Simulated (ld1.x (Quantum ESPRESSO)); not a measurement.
## caesium (Cs) TM: all-electron and pseudo phase curves

ld1.x (Quantum ESPRESSO) 7.5 input, shortened:

```
&input
   title='Cs', zed=55., rel=0, dft='PBE', iswitch=3,
   config='[Xe] 5d0 6s1 6p0'
 /
 &inputp
   pseudotype=2, tm=.true., lloc=2,
   nlcc=.false.
 /
3
6S  1  0   1.00   0.00  3.60  3.60  0.0
6P  2  1   0.00   0.00  3.55  3.55  0.0
5D  3  2   0.00   0.00  4.20  4.20  0.0
 &test
   configts(1)='5d0 6s1 6p0'
 /
```

The phase is arctan(r·u′/u) with u = r·R(r), unwrapped; energies in Ry, scanned from -2 to 5 Ry. A pole is an energy at which the radial function vanishes at the test radius. The pseudo phase is shifted by a multiple of π to meet the all-electron one at the reference energy, and phase errors are pseudo minus all-electron; the curves can meet again beyond the range given. Levels narrower than the energy grid can be missing from the lists of poles.

```json
{"channel": "s", "radius (bohr)": "4.53", "reference energy (Ry)": "-0.15", "poles, all-electron": "-1.81, 0.79, 3.99", "poles, pseudo": "-0.68, 0.77, 2.67", "unbroken range about the reference energy with phases within 0.05 rad": "-0.6 to 1.3", "phase error 1 Ry above the reference energy (rad)": "-0.007"}
{"channel": "p", "radius (bohr)": "4.53", "reference energy (Ry)": "-0.06", "poles, all-electron": "-0.97, 1.30, 4.62", "poles, pseudo": "2.07", "unbroken range about the reference energy with phases within 0.05 rad": "-0.7 to 0.0", "phase error 1 Ry above the reference energy (rad)": "+0.162"}
{"channel": "d", "radius (bohr)": "4.53", "reference energy (Ry)": "-0.05", "poles, all-electron": "0.25, 2.40", "poles, pseudo": "0.26, 2.42", "unbroken range about the reference energy with phases within 0.05 rad": "below 1.0", "phase error 1 Ry above the reference energy (rad)": "+0.048"}
```

Note: ghost states, extra bound levels that the all-electron valence spectrum of the same l lacks: p at -172.7 eV, s at -9.5 eV. A true bound ghost makes a file unfit for plane-wave use.

Phases in the p channel:

```csv
E (Ry),all-electron,pseudo
-2.00,1.402,-1.735
-1.76,1.387,-1.746
-1.52,1.366,-1.761
-1.28,1.325,-1.779
-1.04,0.549,-1.802
-0.80,-1.767,-1.835
-0.56,-1.841,-1.882
-0.32,-1.931,-1.959
-0.08,-2.110,-2.112
0.16,-2.680,-2.446
0.40,-3.953,-3.352
0.64,-4.426,-4.126
0.88,-4.586,-4.409
1.12,-4.668,-4.535
1.36,-4.724,-4.605
1.60,-4.771,-4.652
1.84,-4.818,-4.686
2.08,-4.879,-4.714
2.32,-4.980,-4.738
2.56,-5.228,-4.761
2.80,-6.294,-4.785
3.04,-7.366,-4.812
3.28,-7.611,-4.846
3.52,-7.707,-4.895
3.76,-7.760,-4.974
4.00,-7.795,-5.146
4.24,-7.821,-5.733
4.48,-7.842,-7.061
4.72,-7.862,-7.503
4.96,-7.880,-7.646
```

Timing: the run behind this needed 0.91 s (wall time) on one thread (processor not recorded).
